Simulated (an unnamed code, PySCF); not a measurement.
CF₃O₂S, SMILES O=[S](=O)C(F)(F)F (connectivity only; charge and spin as stated), charge -1, multiplicity 1.

Geometry optimised at PBE0-D3(BJ)/def2-SVPD. The spin state was assumed, not searched. The isomer is the one that the SMILES or the coordinates give; other isomers of the formula were not compared.

Estimates of the vertical detachment energy (IE) of the anion in eV. Rows of orbital energies are one-electron estimates, which approximate functionals can put far too low.

```tsv
level	IE
−ε(HOMO), −ε(LUMO), B3LYP/def2-SVPD (PySCF)	1.47
ΔSCF, ωB97X-V/def2-SVPD (unnamed code), final states of multiplicity 2	4.00
```

Question: What vertical singlet–triplet gap does ΔSCF give with ωB97X-V/def2-SVPD (unnamed code)? (The exact figures need the calculation; the answer reports its results.)

Answer: 4.40 eV (triplet above singlet where positive).
